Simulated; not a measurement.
Program: an electronic-structure code.

A structure relaxed at PBE0-D4/def2-TZVP, charge 0, multiplicity 1:

Cartesian coordinates in Å:
```
O -0.0936 -0.5807 -1.5962
C 0.0628 -0.2166 -0.2572
S 1.2631 -1.3464 0.5092
N 0.2357 1.2089 -0.0853
B -0.8990 0.7385 0.4828
F -1.9629 1.0746 1.1712
H -0.3751 -1.5006 -1.6212
H 0.8096 -1.2268 1.7661
H 0.9593 1.8490 -0.3695
```

Question: Give its formula and SMILES.

Answer: CH3BFNOS, `OC1(S)NB1F`.

Question: Summarise the bond lengths by kind.

Answer: 1 × C–O 1.396 Å; 1 × H–O 0.962 Å; 1 × C–S 1.818 Å; 1 × C–N 1.446 Å; 1 × B–C 1.544 Å; 1 × H–S 1.342 Å; 1 × B–N 1.353 Å; 1 × H–N 1.007 Å; 1 × B–F 1.311 Å.

Wall-clock times of runs on this molecule (9 atoms): PBE0-D4/def2-TZVP relaxation, 53 s; PBE0-D4/def2-TZVP vibrational analysis, 3 min. They ran on 4 threads of virtual AMD Turin. The hosts were shared, and the program was a development build.
